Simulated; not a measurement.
Results of a calculation; reference values are marked as such.
Neutral zinc, configuration [Ar] 3d9.75 4s2 5s0.25 (fractional occupations, a model configuration).

Code: a radial shooting solver on a logarithmic mesh with Libxc functionals. Model: Dirac Kohn-Sham, exchange-only LDA, spin-unpolarised, spherical densities, point nucleus; open shells fill j = l - 1/2 first.

Energy parts (eV):
total: -48725.710
kinetic: 49663.356
electron-nucleus: -117661.981
Hartree: 21068.805
exchange: -1795.890

Orbitals (lengths in bohr, moments of r in powers of bohr; r(90%) holds 90 % of the orbital's charge):
orbital,occ.,eigenvalue (eV),<r>,<r^2>,r(90%),small-component weight
1s1/2,2,-9505.529,0.05038,0.003415,0.0900,1.17e-02
2s1/2,2,-1157.430,0.2264,0.06054,0.351,2.23e-03
2p1/2,2,-1020.669,0.1961,0.04728,0.321,2.22e-03
2p3/2,4,-996.8590,0.1996,0.04881,0.326,2.18e-03
3s1/2,2,-130.3053,0.6817,0.5375,1.02,4.99e-04
3p1/2,2,-87.0066,0.7057,0.5892,1.09,4.52e-04
3p3/2,4,-83.9200,0.7167,0.6076,1.11,4.41e-04
3d3/2,4,-12.2051,0.8923,1.073,1.57,3.00e-04
3d5/2,5.75,-11.8412,0.9003,1.094,1.59,2.97e-04
4s1/2,2,-6.7617,2.568,7.726,3.96,4.13e-05
4p1/2,0,-1.5771,4.067,20.68,6.74,1.69e-05
4p3/2,0,-1.5042,4.165,21.72,6.91,1.62e-05
5s1/2,0.25,-0.4353,11.77,160.1,17.9,1.87e-06

The highest occupied level is 5s1/2 at -0.435 eV. The configuration is held as typed, so some empty levels lie below it. The density falls to 0.001 e/bohr^3 at r = 4.11 bohr. Summed over all electrons, <r^2> = 71.17 bohr^2, which gives a Langevin (diamagnetic) susceptibility term of -56.4 x 10^-6 cm^3/mol.

Time and hardware: the calculation behind this took 0.12 s of wall time on one thread (processor not recorded).
